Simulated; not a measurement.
Results of a calculation; reference values are marked as such.
The table gives one normalised radial function P(r) = r R(r) of Hs6+ in [Rn] 5f14 6d2 (r in bohr). Level of theory: scalar-relativistic Kohn-Sham, LDA (Slater exchange, VWN5 correlation), spin-polarised, spherical densities, finite nucleus; open shells are filled with parallel spins first (spin-orbit coupling, left out, can overturn this in heavy ions); Fermi nuclear charge, rms radius 5.97 fm (estimated from 0.836 A^(1/3) + 0.57 fm) (a radial shooting solver on a logarithmic mesh with Libxc functionals).

| r | P |
|---|---|
| 0.001523 | 0.0001 |
| 0.002048 | 0.0002 |
| 0.002753 | 0.0003 |
| 0.003701 | 0.0007 |
| 0.004976 | 0.0016 |
| 0.00669 | 0.0033 |
| 0.008995 | 0.0069 |
| 0.01209 | 0.0141 |
| 0.01626 | 0.0279 |
| 0.02186 | 0.0524 |
| 0.02939 | 0.0924 |
| 0.03951 | 0.1479 |
| 0.05312 | 0.2057 |
| 0.07142 | 0.2284 |
| 0.09603 | 0.1593 |
| 0.1291 | -0.0284 |
| 0.1736 | -0.2488 |
| 0.2334 | -0.2927 |
| 0.3138 | -0.0230 |
| 0.4218 | 0.3625 |
| 0.5672 | 0.4256 |
| 0.7625 | -0.0024 |
| 1.025 | -0.5945 |
| 1.378 | -0.9081 |
| 1.853 | -0.7888 |
| 2.491 | -0.4305 |
| 3.35 | -0.1378 |
| 4.504 | -0.0222 |

Which n and l does it have? It may be an empty orbital.

Answer. n = 6, l = 2: the number of nodes gives n - l - 1 = 3, the rise at small r (about r^(l+1), flatter next to the nucleus through relativity) gives l, and the extent must fit the shell. The curve is that of 6d down; the table hardly tells the two spins apart. 6d down (empty): eigenvalue -69.298 eV, 3 radial nodes at r = 0.124, 0.319, 0.762 bohr, <r> = 1.64 bohr, 90 % of the charge inside 2.36 bohr.

The run behind this took 0.37 s of wall time on one thread (processor not recorded).
